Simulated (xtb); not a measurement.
Someone meant to run GFN2-xTB with ALPB(water) in xtb 6.7.1 on O, charge +1, quartet.

Input for xtb:
```
$ xtb mol.xyz --gfn 2 --uhf 3 --alpb water --json

# file mol.xyz
1

O      0.00000000     0.00000000     0.00000000

# file .CHRG
2
```

The log (banner, timings and long lists left out):

```
   ID    Z sym.   atoms
    1    8 O      1

           -------------------------------------------------
          |                Calculation Setup                |
           -------------------------------------------------

           -------------------------------------------------
          |                 G F N 2 - x T B                 |
           -------------------------------------------------

      * Solvation model:               ALPB
        Solvent                        water
        Parameter file                 internal GFN2-xTB/ALPB
        Dielectric constant                8.0200E+01
        Reference state                gsolv [1 M gas/solution]
        Free energy shift                  1.0808E-03 Eh       6.7819E-01 kcal/mol
        Temperature                        2.9815E+02 K
        Density                            1.0000E+00 kg/L
        Solvent mass                       1.8000E+01 g/mol
        Interaction kernel             P16
        Born radius scaling (c1)           1.4744E+00
        Born radii integrator          GBOBC
        Born offset                        0.0000E+00 a0       0.0000E+00 AA
        H-bond correction              true
        Ion screening                  false
        Surface tension                    1.0000E-05 Eh       1.5569E+01 dyn/cm
        Grid points                               230 per atom

          ...................................................
          :                      SETUP                      :
          :.................................................:
          :  # basis functions                   4          :
          :  # atomic orbitals                   4          :
          :  # shells                            2          :
          :  # electrons                         4          :
          :  max. iterations                   250          :
          :  Hamiltonian                  GFN2-xTB          :
          :  restarted?                      false          :
          :  GBSA solvation                   true          :
          :  PC potential                    false          :
          :  electronic temp.          300.0000000     K    :
          :  accuracy                    1.0000000          :
          :  -> integral cutoff          0.2500000E+02      :
          :  -> integral neglect         0.1000000E-07      :
          :  -> SCF convergence          0.1000000E-05 Eh   :
[...]
         :: total energy              -2.256564711676 Eh    ::
[...]
         :: total charge               2.000000000000 e     ::
         :::::::::::::::::::::::::::::::::::::::::::::::::::::

           -------------------------------------------------
          |                Property Printout                |
           -------------------------------------------------

    * Orbital Energies and Occupations

         #    Occupation            Energy/Eh            Energy/eV
      -------------------------------------------------------------
         1        2.0000           -1.1100714             -30.2066
         2        0.6667           -0.9005908             -24.5063
         3        0.6667           -0.9005908             -24.5063 (HOMO)
         4        0.6667           -0.9005908             -24.5063 (LUMO)
      -------------------------------------------------------------
                  HL-Gap            0.0000000 Eh            0.0000 eV
             Fermi-level           -0.9526317 Eh          -25.9224 eV

     #   Z          covCN         q      C6AA      α(0)
     1   8 O        0.000     2.000     3.182     2.350

 Mol. C6AA /au·bohr⁶  :          3.182025
 Mol. C8AA /au·bohr⁸  :         64.214996
 Mol. α(0) /au        :          2.349522

Wiberg/Mayer (AO) data.
largest (>0.10) Wiberg bond orders for each atom

 ---------------------------------------------------------------------------
     #   Z sym  total        # sym  WBO       # sym  WBO       # sym  WBO
 ---------------------------------------------------------------------------
     1   8 O    0.000
 ---------------------------------------------------------------------------

molecular dipole:
                 x           y           z       tot (Debye)
 q only:        0.000       0.000       0.000
   full:        0.000       0.000       0.000       0.000
molecular quadrupole (traceless):
                xx          xy          yy          xz          yz          zz
 q only:        0.000       0.000       0.000       0.000       0.000       0.000
  q+dip:        0.000       0.000       0.000       0.000       0.000       0.000
   full:       -0.000       0.000       0.000       0.000       0.000       0.000

           -------------------------------------------------
          | TOTAL ENERGY               -2.256564711676 Eh   |
          | GRADIENT NORM               0.000000000000 Eh/α |
          | HOMO-LUMO GAP               0.000000000000 eV   |
           -------------------------------------------------

normal termination of xtb
```

Q: What went wrong, and how is it mended?

A: A .CHRG file left from another job sets the charge, as no --chrg was typed. The run ends without an error, but with the wrong result: -2.25656 Eh against -3.08986 Eh for the correct input (522.9 kcal/mol). Signs: total charge 2 in place of 1, and 2p occupations of 0.6667 each in place of the quartet's 1. Mend: delete the file or type --chrg.
```diff
-$ xtb mol.xyz --gfn 2 --uhf 3 --alpb water --json
+$ xtb mol.xyz --gfn 2 --chrg 1 --uhf 3 --alpb water --json
-# file .CHRG
-2
-
```
